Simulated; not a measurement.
The numbers below are computed, except where a source is named.
Ionisation ladder of xenon, from Xe XLV to Xe LIV. Each ion is in the ground configuration listed by NIST, and IE = E(next ion) - E(this ion), with E = 0 for the bare nucleus. Code: a radial shooting solver on a logarithmic mesh with Libxc functionals. Model: non-relativistic Kohn-Sham, LDA (Slater exchange, Perdew-Wang correlation), spin-unpolarised, spherical densities, point nucleus; relativity is left out, which matters for an element this heavy.

| species | configuration | E (hartree) | IE, Delta-SCF (eV) | -e(HOMO) (eV) | HOMO | <r> HOMO (bohr) | IE, NIST (eV) | kind | error (eV) |
|---|---|---|---|---|---|---|---|---|---|
| Xe XLV | [Ne] | -5368.04390 | 7632.9 | 7517.6 | 2p | 0.101 | 7660 | theory | -27.1 |
| Xe XLVI | [He] 2s2 2p5 | -5087.53946 | 7864.8 | 7748.5 | 2p | 0.0999 | 7889 | theory | -24.2 |
| Xe XLVII | [He] 2s2 2p4 | -4798.51325 | 8098.5 | 7981.4 | 2p | 0.0991 | 8144 | theory | -45.5 |
| Xe XLVIII | [He] 2s2 2p3 | -4500.89828 | 8333.7 | 8215.9 | 2p | 0.0983 | 8382 | theory | -48.3 |
| Xe XLIX | [He] 2s2 2p2 | -4194.64065 | 8569.8 | 8451.6 | 2p | 0.0976 | 8971 | theory | -401.2 |
| Xe L | [He] 2s2 2p1 | -3879.70784 | 8805.6 | 8687.9 | 2p | 0.0969 | 9243 | theory | -437.4 |
| Xe LI | [He] 2s2 | -3556.10686 | 9136.1 | 9039.5 | 2s | 0.114 | 9581 | theory | -444.9 |
| Xe LII | [He] 2s1 | -3220.36117 | 9318.9 | 9231.3 | 2s | 0.114 | 9810.4 | theory | -491.5 |
| Xe LIII | [He] | -2877.89876 | 38780 | 38375 | 1s | 0.0280 | 40271.7 | theory | -1491.8 |
| Xe LIV | 1s1 | -1452.76330 | 39532 | 39178 | 1s | 0.0278 | 41299.9 | theory | -1768.2 |

Reference values: NIST Atomic Spectra Database (exp. = measured, semi-emp. = semi-empirical, theory = theoretical value adopted there). The ionisation energy per charge of the ion left behind rises most, in proportion, at Xe LIII ([He]), from 179.21 to 731.70 eV. Relativity is left out here, which matters for elements this heavy. Spin polarisation and multiplet splitting are left out, so open shells lie too high by an amount that depends on their filling.

Beside tabulated values, note that spin-unpolarised runs miss the spin-polarisation part of the exchange energy of open shells.

Time and hardware: 10 timed runs behind this needed 0.02 to 0.04 s of wall time each (median 0.03 s), on one thread (processor not recorded).
